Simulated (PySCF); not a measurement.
These compounds are isomers of formula C6H8NOP.

A. SMILES CO/C=P\n1cccc1
B. `c1cc([P@@H](C)=O)ccn1`
C. SMILES CC(=O)c1cn(C)cp1
D. `COc1cnc(C)pc1`
E. SMILES COc1cnc(C)cp1

Spectrum 1. 1H NMR (500 MHz, computed): δ 8.96 (m, 1H), 8.60 (m, 1H), 4.13 (s, 3H), 2.86 (s, 3H). 13C{1H} NMR (computed): δ 195.0 (C), 158.4 (C), 149.5 (CH), 147.2 (CH), 60.1 (CH3), 29.3 (CH3).

Spectrum 2. 1H NMR (500 MHz, computed): δ 8.10 (m, 1H), 7.87 (m, 1H), 3.95 (s, 3H), 2.65 (s, 3H). 13C{1H} NMR (computed): δ 197.1 (C), 159.3 (CH), 152.5 (C), 141.2 (CH), 39.4 (CH3), 31.3 (CH3).

Spectrum 3. 1H NMR (500 MHz, computed): δ 9.14 (m, 2H), 7.93 (m, 1H), 7.63 (m, 2H), 1.53 (m, 3H). 13C{1H} NMR (computed): δ 155.8 (CH), 149.5 (C), 128.3 (CH), 21.3 (CH3).

Spectrum 4. 1H NMR (500 MHz, computed): δ 9.14 (m, 1H), 8.29 (m, 1H), 3.97 (s, 3H), 3.11 (m, 3H). 13C{1H} NMR (computed): δ 191.5 (C), 163.9 (CH), 157.1 (C), 133.1 (CH), 55.6 (CH3), 32.7 (CH3).

Spectrum 5. 1H NMR (500 MHz, computed): δ 7.43 (m, 1H), 7.26 (m, 2H), 6.50 (m, 2H), 3.94 (s, 3H). 13C{1H} NMR (computed): δ 184.0 (CH), 128.8 (CH), 116.7 (CH), 62.0 (CH3).

PySCF 2.14.0 with density-fitted response routines calculation with GFN2-xTB geometry and σ from GIAO-PBE0/pcSseg-1; fast rotation and ring inversion assumed for equivalent nuclei, one conformer, isolated molecule, no relativistic terms.

Shifts are taken against calculated references (same method and geometry level): 1H (31.72 ppm) and 13C (186.93 ppm) against TMS. Splittings of carbon signals by F and P are missing where no couplings were computed. Where no couplings were computed, multiplicities follow the n + 1 count of equivalent neighbours, and m marks all less simple cases (inequivalent or close neighbours, rings, F or P nearby). Shifts are as computed. Against solution values, carbons near 30 ppm lie about +3 ppm off and those near 130 ppm about +5 ppm. Of 1211 compounds with measured shifts, 218 miss one by over three times the rms of a fit or turn the order of signals round; such compounds aren't used in these exercises.

Problem. Which spectrum belongs to which compound?

Solution. 1–E, 2–C, 3–B, 4–D, 5–A.

- Spectrum 1 (E): 6 13C signals; δC 195.0 is an aromatic carbon bearing oxygen; δC 147.2 is an aromatic CH next to a ring nitrogen.
- Spectrum 2 (C): 6 13C signals; δC 197.1 is a ketone carbonyl carbon; δC 159.3 is an aromatic CH next to a ring nitrogen.
- Spectrum 3 (B): 4 13C signals; δC 155.8 is an aromatic CH next to a ring nitrogen; δC 128.3 is an aromatic CH.
- Spectrum 4 (D): 6 13C signals; δC 157.1 is an aromatic carbon bearing oxygen; δC 55.6 is a methyl carbon bonded to O.
- Spectrum 5 (A): 4 13C signals; δC 62.0 is a methyl carbon bonded to O; δH 7.26 is the hydrogen on an aromatic CH next to a ring nitrogen.

Timing: 5 timed runs behind this (PBE0/pcSseg-1 NMR shielding; inputs of 17 atoms) needed 31 to 90 s of wall time each (median 59 s), on one thread of Arm Neoverse N1 or Arm Neoverse V2 (where recorded). Some hosts were shared with other jobs, which can slow a run.
